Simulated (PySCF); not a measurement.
**SMILES N#CC1=C[C@H]2C=C[C@@H]1C=C2, C9H7N**

Molfile (atoms numbered from 1):
```
C9H7N
     RDKit          3D

 17 18  0  0  0  0  0  0  0  0999 V2000
    3.8823   -0.5326   -0.5485 N   0  0  0  0  0  0  0  0  0  0  0  0
    2.7315   -0.4755   -0.4035 C   0  0  0  0  0  0  0  0  0  0  0  0
    1.3294   -0.3607   -0.2197 C   0  0  0  0  0  0  0  0  0  0  0  0
    0.4465   -1.3688   -0.2706 C   0  0  0  0  0  0  0  0  0  0  0  0
   -0.9871   -0.9130   -0.0300 C   0  0  2  0  0  0  0  0  0  0  0  0
   -1.2532    0.1714   -1.0793 C   0  0  0  0  0  0  0  0  0  0  0  0
   -0.3830    1.1764   -1.0259 C   0  0  0  0  0  0  0  0  0  0  0  0
    0.6706    1.0001    0.0685 C   0  0  1  0  0  0  0  0  0  0  0  0
   -0.0977    0.8055    1.3766 C   0  0  0  0  0  0  0  0  0  0  0  0
   -0.9676   -0.1999    1.3261 C   0  0  0  0  0  0  0  0  0  0  0  0
    0.7023   -2.4113   -0.4617 H   0  0  0  0  0  0  0  0  0  0  0  0
   -1.7047   -1.7398   -0.0724 H   0  0  0  0  0  0  0  0  0  0  0  0
   -2.0820    0.0826   -1.7827 H   0  0  0  0  0  0  0  0  0  0  0  0
   -0.3809    2.0530   -1.6748 H   0  0  0  0  0  0  0  0  0  0  0  0
    1.4008    1.8153    0.1076 H   0  0  0  0  0  0  0  0  0  0  0  0
    0.0840    1.4488    2.2383 H   0  0  0  0  0  0  0  0  0  0  0  0
   -1.6160   -0.5233    2.1414 H   0  0  0  0  0  0  0  0  0  0  0  0
  1  2  3  0
  2  3  1  0
  3  4  2  0
  4  5  1  0
  5  6  1  0
  6  7  2  0
  7  8  1  0
  8  9  1  0
  9 10  2  0
  8  3  1  0
 10  5  1  0
  4 11  1  0
  5 12  1  1
  6 13  1  0
  7 14  1  0
  8 15  1  1
  9 16  1  0
 10 17  1  0
M  END
```

The calculation used quadratic response CAM-B3LYP/aug-cc-pVDZ first hyperpolarisability, Taylor convention, gas phase in PySCF 2.14.0. Geometry: PBE0-D3(BJ)/def2-SVP.

Give the tensor of the second harmonic β(−2ω;ω,ω) at 1064 nm in the axes of these coordinates.

In au, Taylor convention; rows are the first index (the induced dipole):
|  | xx | yy | zz | xy | xz | yz |
| --- | --- | --- | --- | --- | --- | --- |
| x | -125.0 | +32.2 | +8.3 | +20.3 | +20.4 | +2.1 |
| y | +16.2 | -17.2 | +8.4 | +30.3 | +2.4 | -9.2 |
| z | +19.7 | -9.3 | +0.8 | +1.8 | +8.1 | +7.6 |

Norm of βᵢ = ⅓ Σⱼ (βᵢⱼⱼ + βⱼᵢⱼ + βⱼⱼᵢ): 87.2 au, hyper-Rayleigh value 51.4 au.

The PySCF run behind this (17 atoms in its input) took 92 s of wall time on one thread of Arm Neoverse V2, with a peak memory of 1.2 GiB. The host was shared with other jobs.
